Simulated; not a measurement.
Reaction (formal hydrolysis of a B–F bond): `B/C=N\BF` + H₂O → `B/C=N\BO` + H–F

Computed with an electronic-structure code on PBE0-D4/def2-TZVP structures; ΔE is electronic, products minus reactants. CBS: MP2 limit from def2 TZ/QZ plus the TZ coupled-cluster correction, frozen cores. This one scheme is used for every species. Double bonds are as drawn, so ΔE can hold a change between cis and trans. Functionals use def2-TZVPP. B3LYP here is the variant with VWN-RPA as its local correlation; programs differ in this. HSE06 is defined as in plane-wave codes. Each species was taken in one conformer, which may not be the lowest. Close contacts that the SMILES don't draw, and that count in the energies: N···B 1.97 Å in `B/C=N\BF`; N···B 1.92 Å in `B/C=N\BO`.

`B/C=N\BF`:

Z-matrix (Å, degrees):
```
B
N 1 1.974
C 1 1.535 2 39.5
H 1 1.195 2 110.0 3 109.5
H 1 1.192 2 110.9 3 -111.0
B 2 1.399 1 103.6 3 -175.3
H 3 1.089 1 146.6 2 178.5
F 6 1.330 2 119.8 1 -97.6
H 6 1.194 2 119.6 1 87.8
```

H₂O:

Z-matrix (Å, degrees):
```
O
H 1 0.960
H 1 0.960 2 105.1
```

`B/C=N\BO`:

Z-matrix (Å, degrees):
```
B
N 1 1.920
C 1 1.531 2 40.7
H 1 1.196 2 110.4 3 108.9
H 1 1.193 2 111.1 3 -111.1
B 2 1.411 1 100.6 3 -175.4
H 3 1.089 1 149.2 2 177.2
O 6 1.362 2 119.4 1 -99.2
H 6 1.199 2 117.4 1 86.1
H 8 0.958 6 112.1 2 -176.4
```

H–F:

```xyz
2

F     0.201    0.164   -0.380
H    -0.201   -0.164    0.380
```

| level | ΔE (kJ/mol) | difference from CCSD(T)/CBS |
| --- | --- | --- |
| LDA (SPW92) | 6.9 | -6.9 |
| PBE-D4 | 12.3 | -1.5 |
| revPBE-D4 | 11.5 | -2.3 |
| BLYP-D4 | 18.2 | 4.4 |
| r2SCAN-D4 | 16.0 | 2.2 |
| B97M-V | 18.8 | 5.0 |
| PBE0-D4 | 12.3 | -1.5 |
| B3LYP-D4 | 17.9 | 4.1 |
| r2SCANh-D4 | 15.5 | 1.7 |
| r2SCAN0-D4 | 15.0 | 1.2 |
| HSE06-D4 | 12.3 | -1.5 |
| BHLYP-D4 | 19.8 | 6.0 |
| ωB97X-V | 16.3 | 2.5 |
| ωB97M-V | 15.1 | 1.3 |
| B2PLYP | 17.3 | 3.5 |
| PBE-QIDH | 12.0 | -1.8 |
| PBE | 13.9 | 0.1 |
| revPBE | 16.3 | 2.5 |
| BLYP | 21.7 | 7.9 |
| r2SCAN | 16.5 | 2.7 |
| PBE0 | 13.7 | -0.1 |
| B3LYP | 20.5 | 6.7 |
| r2SCANh | 16.0 | 2.2 |
| r2SCAN0 | 15.5 | 1.7 |
| HSE06 | 13.6 | -0.2 |
| CAM-B3LYP | 19.4 | 5.6 |
| LC-ωPBE | 13.8 | 0.0 |
| HF/def2-SVP | 24.7 | 10.9 |
| MP2/def2-SVP | 8.0 | -5.8 |
| CCSD(T)/def2-SVP | 11.3 | -2.5 |
| HF/def2-TZVPP | 28.4 | 14.6 |
| MP2/def2-TZVPP | 9.6 | -4.2 |
| SCS-MP2/def2-TZVPP | 13.6 | -0.2 |
| CCSD/def2-TZVPP | 15.5 | 1.7 |
| CCSD(T)/def2-TZVPP | 13.5 | -0.3 |
| MP2/def2-QZVPP | 9.9 | -3.9 |
| SCS-MP2/def2-QZVPP | 13.8 | 0.0 |
| HF/CBS(def2) | 28.9 | 15.1 |
| MP2/CBS(def2) | 9.9 | -3.9 |
| CCSD/CBS(def2) | 15.8 | 2.0 |
| CCSD(T)/CBS | 13.8 | 0 |

Largest T1 diagnostic among the species: 0.016.

In def2-TZVPP, CCSD(T) changes the Hartree–Fock value by −14.9 kJ/mol (the triples alone add −2.0 kJ/mol) and MP2 changes it by −18.8 kJ/mol. Leaving LDA and LC-ωPBE aside and taking each functional with its dispersion term where it has one, the values spread over 8.3 kJ/mol, from revPBE-D4 to BHLYP-D4. LDA lies −7.0 kJ/mol from PBE without D4.

CCSD(T)/CBS has its own doubt, a few kJ/mol and more with outer-core shells, so smaller differences from it don't rank the levels.

Wall times of runs on species here (2 to 10 atoms): revPBE-D4/def2-TZVPP single point (4 runs), 0.15 to 2.6 s each; BHLYP-D4/def2-TZVPP single point (4 runs), 0.2 to 3.5 s each; B3LYP-D4/def2-TZVPP single point (4 runs), 0.25 to 5.5 s each; LC-wPBE/def2-TZVPP single point (2 runs), 2.7 to 3.3 s each; wB97M-V/def2-TZVPP single point (4 runs), 0.55 to 14 s each; PBE0-D4/def2-TZVP vibrational analysis (4 runs), 0.8 s to 2.8 min each. They ran on 2 threads of AMD EPYC 7B13 or Arm Neoverse V2 (where recorded). Some hosts were shared, so the times are rough. The program was a development build.
